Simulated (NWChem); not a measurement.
```tsv
	SMILES	formula	geometry optimised at
A	F/C=C\C=C/F	C4H4F2	PBE0/def2-SVP
B	F[C@@H]1C=C[C@H]1F	C4H4F2	PBE0/def2-SVP
C	C=CC=C(F)F	C4H4F2	PBE0/def2-SVP
D	C(/F)=C(/F)C=C	C4H4F2	PBE0/def2-SVP
```

Q: Rank by dipole moment, lowest first, as NWChem gives it at CAM-B3LYP/def2-SVP. Flexible species stand in one conformer each, which need not be the lowest.

A: A (0.00 D), C (0.83 D), B (1.84 D), D (2.27 D)
